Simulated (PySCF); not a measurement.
C₂H₃O₂, doublet, geometry from GFN2-xTB; PBE/def2-SVP, IEF-PCM(dichloromethane) run with PySCF.

Input for PySCF:
```python
from pyscf import gto, scf, dft, solvent

mol = gto.Mole()
mol.atom = '''
    C    -0.241744    0.214389    0.004552
    O     0.230380    1.315484    0.012491
    O    -1.279745   -0.382174    0.007296
    C     1.023874   -0.905434   -0.019249
    H     1.949220   -0.345411   -0.021383
    H     0.884572   -1.497373    0.876178
    H     0.868348   -1.477429   -0.924909
'''
mol.basis = 'def2-svp'
mol.charge = 0
mol.spin = 1
mol.verbose = 4
mol.build()

mf = dft.UKS(mol)
mf.xc = 'pbe'
mf = mf.PCM()
mf.with_solvent.method = 'IEF-PCM'
mf.with_solvent.eps = 8.93
mf.kernel()
mf.analyze()
```

What the program printed (banner, timings and long lists left out):

```
PySCF version 2.14.0

[INPUT] verbose = 4
[INPUT] num. atoms = 7
[INPUT] num. electrons = 31
[INPUT] charge = 0
[INPUT] spin (= nelec alpha-beta = 2S) = 1
[INPUT] symmetry False subgroup None
[INPUT] Mole.unit = angstrom
[INPUT] Symbol           X                Y                Z      unit          X                Y                Z       unit  Magmom
[...]
nuclear repulsion = 113.219133408491
number of shells = 33
number of NR pGTOs = 117
number of NR cGTOs = 71
basis = def2-svp
ecp = {}

******** <class 'pyscf.solvent._attach_solvent.PCMUKS'> ********
method = PCMUKS
initial guess = minao
damping factor = 0
level_shift factor = 0
DIIS = <class 'pyscf.scf.diis.CDIIS'>
diis_start_cycle = 1
diis_space = 8
diis_damp = 0
SCF conv_tol = 1e-09
SCF conv_tol_grad = None
SCF max_cycles = 50
direct_scf = True
direct_scf_tol = 1e-13
number electrons alpha = 16  beta = 15
XC library pyscf.dft.libxc version 7.1.2
    S. Lehtola, C. Steigemann, M. J. T. Oliveira, and M. A. L. Marques,  SoftwareX 7, 1–5 (2018)
XC functionals = pbe
    J. P. Perdew, K. Burke, and M. Ernzerhof,  Phys. Rev. Lett. 77, 3865 (1996)
    J. P. Perdew, K. Burke, and M. Ernzerhof,  Phys. Rev. Lett. 78, 1396 (1997)
    J. P. Perdew, K. Burke, and M. Ernzerhof,  Phys. Rev. Lett. 77, 3865 (1996)
    J. P. Perdew, K. Burke, and M. Ernzerhof,  Phys. Rev. Lett. 78, 1396 (1997)
radial grids:
    Treutler-Ahlrichs [JCP 102, 346 (1995); DOI:10.1063/1.469408] (M4) radial grids

becke partition: Becke, JCP 88, 2547 (1988); DOI:10.1063/1.454033
pruning grids: <function nwchem_prune>
grids dens level: 3
symmetrized grids: False
atomic radii adjust function: <function treutler_atomic_radii_adjust>
small_rho_cutoff = 0
******** <class 'pyscf.solvent.pcm.PCM'> (In testing) ********

WARN: PCM is an experimental feature. It is still in testing.
Features and APIs may be changed in the future.

lebedev_order = 29 (302 grids per sphere)
eps = 8.93
frozen = False
Set gradient conv threshold to 3.16228e-05
tot grids = 85824
PCM E_diel = -0.000230379912903453
Solvent Energy = -0.000230379912903453
init E= -228.415679017783

PCM E_diel = -0.0172101695288564
Solvent Energy = -0.0172101695288564
cycle= 1 E= -227.825832534653  delta_E= 0.59  |g|= 0.656  |ddm|= 2.04
PCM E_diel = -0.00684331004102221
Solvent Energy = -0.00684331004102221
cycle= 2 E= -227.152318875445  delta_E= 0.674  |g|= 1.42  |ddm|= 1.89
PCM E_diel = -0.0090788568656746
Solvent Energy = -0.0090788568656746
cycle= 3 E= -227.962822854473  delta_E= -0.811  |g|= 0.225  |ddm|= 1.69
PCM E_diel = -0.0101793427482838
Solvent Energy = -0.0101793427482838
cycle= 4 E= -227.936943840607  delta_E= 0.0259  |g|= 0.34  |ddm|= 0.503
PCM E_diel = -0.00689556987646313
Solvent Energy = -0.00689556987646313
cycle= 5 E= -227.974290343815  delta_E= -0.0373  |g|= 0.177  |ddm|= 0.485
PCM E_diel = -0.00646789490456525
Solvent Energy = -0.00646789490456525
cycle= 6 E= -227.988392300534  delta_E= -0.0141  |g|= 0.0112  |ddm|= 0.171
PCM E_diel = -0.0063153149821685
Solvent Energy = -0.0063153149821685
cycle= 7 E= -227.988436378793  delta_E= -4.41e-05  |g|= 0.00699  |ddm|= 0.0178
PCM E_diel = -0.00634344820375813
Solvent Energy = -0.00634344820375813
cycle= 8 E= -227.988460326953  delta_E= -2.39e-05  |g|= 0.00119  |ddm|= 0.0071
PCM E_diel = -0.0063347685552579
Solvent Energy = -0.0063347685552579
cycle= 9 E= -227.988461086428  delta_E= -7.59e-07  |g|= 0.000282  |ddm|= 0.00143
PCM E_diel = -0.00633393195427979
Solvent Energy = -0.00633393195427979
cycle= 10 E= -227.988461130092  delta_E= -4.37e-08  |g|= 4.37e-05  |ddm|= 0.00032
PCM E_diel = -0.00633404531699581
Solvent Energy = -0.00633404531699581
cycle= 11 E= -227.988461131678  delta_E= -1.59e-09  |g|= 1.4e-05  |ddm|= 7.07e-05
PCM E_diel = -0.0063338793673935
Solvent Energy = -0.0063338793673935
cycle= 12 E= -227.988461131768  delta_E= -9e-11  |g|= 6.45e-06  |ddm|= 1.74e-05
PCM E_diel = -0.00633409991238908
Solvent Energy = -0.00633409991238908
[...]
converged SCF energy = -227.988461131724  <S^2> = 0.7522211  2S+1 = 2.0022199
Total Energy =                        -227.988461131723966
[...]
One-electron Energy =                 -535.011982804385070
Two-electron Energy =                  193.810722364082039
Two-electron Coulomb Energy =          222.646759363902049
DFT Exchange-Correlation Energy =      -28.836036999820003
**** MO energy ****
                             alpha | beta                alpha | beta
[...]
To work with the spin densities directly, `use mulliken_meta_spin()` only printing them here.

 ** Mulliken spin pop alpha/beta on meta-lowdin orthogonal AOs **
 ** Mulliken Spin Density (per AO)  **
spin_pop of  0 C 1s        0.00000
spin_pop of  0 C 2s        0.00535
spin_pop of  0 C 3s        0.00188
spin_pop of  0 C 2px      -0.00603
spin_pop of  0 C 2py      -0.00672
spin_pop of  0 C 2pz      -0.01172
spin_pop of  0 C 3px       0.00158
spin_pop of  0 C 3py       0.00100
spin_pop of  0 C 3pz       0.00001
spin_pop of  0 C 3dxy      0.00244
spin_pop of  0 C 3dyz     -0.00006
spin_pop of  0 C 3dz^2     0.00005
spin_pop of  0 C 3dxz     -0.00005
spin_pop of  0 C 3dx2-y2   -0.00027
spin_pop of  1 O 1s       -0.00000
spin_pop of  1 O 2s        0.00369
spin_pop of  1 O 3s       -0.00018
spin_pop of  1 O 2px       0.15517
spin_pop of  1 O 2py       0.16128
spin_pop of  1 O 2pz       0.00698
spin_pop of  1 O 3px       0.00036
spin_pop of  1 O 3py       0.00029
spin_pop of  1 O 3pz       0.00001
spin_pop of  1 O 3dxy     -0.00002
spin_pop of  1 O 3dyz      0.00003
spin_pop of  1 O 3dz^2     0.00005
spin_pop of  1 O 3dxz     -0.00001
spin_pop of  1 O 3dx2-y2    0.00042
spin_pop of  2 O 1s       -0.00000
spin_pop of  2 O 2s        0.00307
spin_pop of  2 O 3s       -0.00017
spin_pop of  2 O 2px       0.18457
spin_pop of  2 O 2py       0.10248
spin_pop of  2 O 2pz       0.00557
spin_pop of  2 O 3px       0.00030
spin_pop of  2 O 3py       0.00030
spin_pop of  2 O 3pz       0.00000
spin_pop of  2 O 3dxy      0.00003
spin_pop of  2 O 3dyz     -0.00001
spin_pop of  2 O 3dz^2     0.00005
spin_pop of  2 O 3dxz      0.00003
spin_pop of  2 O 3dx2-y2    0.00036
spin_pop of  3 C 1s       -0.00000
spin_pop of  3 C 2s        0.03465
spin_pop of  3 C 3s        0.00030
spin_pop of  3 C 2px       0.17153
spin_pop of  3 C 2py       0.18392
spin_pop of  3 C 2pz       0.00921
spin_pop of  3 C 3px       0.00015
spin_pop of  3 C 3py       0.00019
spin_pop of  3 C 3pz       0.00000
spin_pop of  3 C 3dxy      0.00022
spin_pop of  3 C 3dyz     -0.00010
spin_pop of  3 C 3dz^2     0.00002
spin_pop of  3 C 3dxz      0.00006
spin_pop of  3 C 3dx2-y2   -0.00008
spin_pop of  4 H 1s       -0.00399
spin_pop of  4 H 2s        0.00017
spin_pop of  4 H 2px      -0.00007
spin_pop of  4 H 2py       0.00001
spin_pop of  4 H 2pz      -0.00000
spin_pop of  5 H 1s       -0.00424
spin_pop of  5 H 2s        0.00009
spin_pop of  5 H 2px       0.00002
spin_pop of  5 H 2py      -0.00002
spin_pop of  5 H 2pz       0.00001
spin_pop of  6 H 1s       -0.00424
spin_pop of  6 H 2s        0.00009
spin_pop of  6 H 2px       0.00002
spin_pop of  6 H 2py      -0.00002
spin_pop of  6 H 2pz       0.00001
 ** Mulliken Spin Density (per atom)  **
spin density of  0 C =     -0.01254
spin density of  1 O =      0.32808
spin density of  2 O =      0.29656
spin density of  3 C =      0.40004
spin density of  4 H =     -0.00388
spin density of  5 H =     -0.00413
spin density of  6 H =     -0.00413
 ** Mulliken pop alpha/beta on meta-lowdin orthogonal AOs **
 ** Mulliken pop       alpha | beta **
In total            16.00000 | 15.00000
 ** Mulliken atomic charges   ( Nelec_alpha | Nelec_beta ) **
charge of  0C =      0.48410  (     2.75168      2.76422 )
charge of  1O =     -0.32919  (     4.32864      4.00056 )
charge of  2O =     -0.34515  (     4.32085      4.02429 )
charge of  3C =     -0.24994  (     3.32499      2.92495 )
charge of  4H =      0.14180  (     0.42716      0.43104 )
charge of  5H =      0.14919  (     0.42334      0.42747 )
charge of  6H =      0.14920  (     0.42334      0.42747 )
Dipole moment(X, Y, Z, Debye):  2.24558, -2.00129, -0.04246
```
